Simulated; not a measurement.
Reactions of `COC(S)=[Se]`.

Calculated with an electronic-structure code (gas phase, PBE0-D4/def2-TZVP geometries, no zero-point term in ΔE). CCSD(T)/CBS is the MP2 limit (def2-TZVPP, def2-QZVPP) plus CCSD(T) − MP2 in def2-TZVPP, frozen cores. This one scheme is used for every species, atoms too. For atomizations the MP2-based limit and the directly extrapolated one differ by several kJ/mol either way, and by 10 to 25 for some Ge, Se and Sn compounds, so smaller differences from it don't rank the levels. Functionals use def2-TZVPP. Open shells (•) are unrestricted, without spin–orbit coupling. Spin–orbit coupling would lower the free atoms: a little for C, O, S; clearly for Se. For Ge, Se outer-core shells are correlated without core-valence functions, so the limit isn't a true one: a few kJ/mol of doubt a bond, and 10 to 20 or more in all where bonds break to atoms. Scalar relativity is left out up to krypton. One conformer a species, not always the lowest.

```json
{"reaction": "`COC(S)=[Se]` + H₂ → `SC=[Se]` + CH₃OH", "CCSD(T)/CBS(def2) (kJ/mol)": "-26"}
{"reaction": "`COC(S)=[Se]` + H–F → `FC(S)=[Se]` + CH₃OH", "CCSD(T)/CBS(def2) (kJ/mol)": "72"}
{"reaction": "`COC(S)=[Se]` + `[CH3][GeH]([OH])[SeH]` → `C[O][GeH]([CH3])[SeH]` + `OC(S)=[Se]`", "CCSD(T)/CBS(def2) (kJ/mol)": "?"}
{"reaction": "`COC(S)=[Se]` + `O=C(O)c1ccc(Cl)cc1` → `COC(=O)c1ccc(Cl)cc1` + `OC(S)=[Se]`", "CCSD(T)/CBS(def2) (kJ/mol)": "3"}
{"reaction": "`COC(S)=[Se]` → `[CH2]` (triplet) + `OC(S)=[Se]`", "CCSD(T)/CBS(def2) (kJ/mol)": "397"}
{"reaction": "`COC(S)=[Se]` → 2 C• + 4 H• + O• + S• + Se•", "CCSD(T)/CBS(def2) (kJ/mol)": "?"}
```

Q: Fill in the missing values. (Best estimate.)

A: Computed: `COC(S)=[Se]` + `[CH3][GeH]([OH])[SeH]` → `C[O][GeH]([CH3])[SeH]` + `OC(S)=[Se]`: +19.6 kJ/mol; `COC(S)=[Se]` → 2 C• + 4 H• + O• + S• + Se•: +3238.0 kJ/mol.

Largest T1 diagnostic: 0.017, for `OC(S)=[Se]`.

Wall times of runs on species here (2 to 15 atoms): CCSD(T)/def2-QZVPP single point (4 runs), 0.15 to 87 s each on 2 threads; PBE0-D4/def2-TZVP vibrational analysis (9 runs), 0.15 s to 3.1 min each on 2 to 4 threads, plus one NVIDIA H100 GPU for one of the runs. They ran on various AMD EPYC and Arm Neoverse processors (where recorded). Some hosts and some GPUs were shared, and the program was a development build.
